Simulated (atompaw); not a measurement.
**Logarithmic derivatives: oxygen (O), PAW (atompaw)**

- Element: O
- Generator: atompaw 4.2.0.5
- Type: PAW
- Functional: LDA (PW92)
- Relativity: non-relativistic
- Frozen core: [He]
- Valence charge: 6
- Reference configuration: 2s2 2p4
- Partial waves: 2s (bound): rc 0.60 bohr; 2s channel at 1.6 Ry: rc 0.60 bohr; 2p (bound): rc 1.10 bohr; 2p channel at 0.4 Ry: rc 1.10 bohr
- Local potential: vpsmatchnc scheme with l = 2 at 0 Ry, radius 0.75 bohr
- Core correction: smooth core density matched at 0.90 bohr
- Augmentation charge: besselshape compensation charge, radius 1.00 bohr; PAW radius 1.10 bohr; waves and projectors: custom rrkj vanderbiltortho

The phase is arctan(r·u′/u) with u = r·R(r), unwrapped; energies in Ry, scanned from -4 to 5 Ry. A pole is an energy at which the radial function vanishes at the test radius. The pseudo phase is shifted by a multiple of π to meet the all-electron one at the reference energy, and phase errors are pseudo minus all-electron; the curves can meet again beyond the range given. Levels narrower than the energy grid can be missing from the lists of poles.

```tsv
channel	radius (bohr)	reference energy (Ry)	poles, all-electron	poles, pseudo	unbroken range about the reference energy with phases within 0.05 rad	phase error 1 Ry above the reference energy (rad)
s	1.10	-1.74	4.59	4.59	the whole range	-0.000
p	1.10	-0.68	3.81	3.81	the whole range	-0.000
```

Note: ghost state, extra bound levels that the all-electron valence spectrum of the same l lacks: s at -266.7 eV. A true bound ghost makes a file unfit for plane-wave use.

Phases in the p channel:

```tsv
E (Ry)	all-electron	pseudo
-4.00	0.968	0.967
-3.52	0.899	0.899
-3.04	0.809	0.809
-2.56	0.684	0.684
-2.08	0.508	0.508
-1.60	0.259	0.259
-1.12	-0.070	-0.071
-0.64	-0.433	-0.433
-0.16	-0.750	-0.750
0.32	-0.985	-0.985
0.80	-1.151	-1.151
1.28	-1.270	-1.270
1.76	-1.358	-1.358
2.24	-1.426	-1.426
2.72	-1.479	-1.480
3.20	-1.524	-1.524
3.68	-1.561	-1.562
4.16	-1.594	-1.595
4.64	-1.623	-1.624
```

The atompaw run behind this took 0.3 s on one thread (processor not recorded).
